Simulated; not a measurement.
Species: the radon ion Rn+. Configuration: [Xe] 4f14 5d9 6s2 6p5 6d1 (not the ground configuration). All-electron calculation, scalar-relativistic Kohn-Sham, RPBE, spin-polarised, spherical densities, finite nucleus; open shells are filled with parallel spins first (spin-orbit coupling, left out, can overturn this in heavy ions); Fermi nuclear charge, rms radius 5.6915 fm. Program: a radial shooting solver on a logarithmic mesh with Libxc functionals.

Unscreened Slater integrals over Kohn-Sham orbitals (hartree). They are taken over the spin-up orbitals. Empty in this configuration: 7s.

| integral | value |
|---|---|
| F0(6d,6d) | 0.23878 |
| F2(6d,6d) | 0.12430 |
| F4(6d,6d) | 0.081708 |
| F0(6d,6p) | 0.28822 |
| F2(6d,6p) | 0.12578 |
| G1(6d,6p) | 0.12660 |
| G3(6d,6p) | 0.079196 |
| F0(6d,6s) | 0.29879 |
| G2(6d,6s) | 0.055900 |
| F0(6d,5d) | 0.31236 |
| F2(6d,5d) | 0.057104 |
| F4(6d,5d) | 0.022683 |
| G0(6d,5d) | 0.010151 |
| G2(6d,5d) | 0.013033 |
| G4(6d,5d) | 0.010944 |
| F0(6d,7s) | 0.21306 |
| G2(6d,7s) | 0.089026 |
| F0(6p,6p) | 0.40620 |
| F2(6p,6p) | 0.22188 |
| F0(6p,6s) | 0.44562 |
| G1(6p,6s) | 0.27775 |
| F0(6p,5d) | 0.49771 |
| F2(6p,5d) | 0.16204 |
| G1(6p,5d) | 0.053127 |
| G3(6p,5d) | 0.048469 |
| F0(6p,7s) | 0.24137 |
| G1(6p,7s) | 0.026028 |
| F0(6s,6s) | 0.50522 |
| F0(6s,5d) | 0.59636 |
| G2(6s,5d) | 0.11091 |
| F0(6s,7s) | 0.24782 |
| G0(6s,7s) | 0.011088 |
| F0(5d,5d) | 0.85160 |
| F2(5d,5d) | 0.45100 |
| F4(5d,5d) | 0.30508 |
| F0(5d,7s) | 0.25840 |
| G2(5d,7s) | 0.010183 |
| F0(7s,7s) | 0.19752 |

Derived for the open shells (J is the average intra-shell exchange parameter used in DFT+U). 5d: Racah B = F2/49 - 5 F4/441 = 0.005745 hartree, C = 35 F4/441 = 0.02421 hartree, C/B = 4.21, F4/F2 = 0.676, J = (F2 + F4)/14 = 0.05401 hartree. 6p: J = F2/5 = 0.04438 hartree. 6d: Racah B = F2/49 - 5 F4/441 = 0.001610 hartree, C = 35 F4/441 = 0.006485 hartree, C/B = 4.03, F4/F2 = 0.657, J = (F2 + F4)/14 = 0.01471 hartree.

The calculation behind this took 0.31 s of wall time on one thread (processor not recorded).
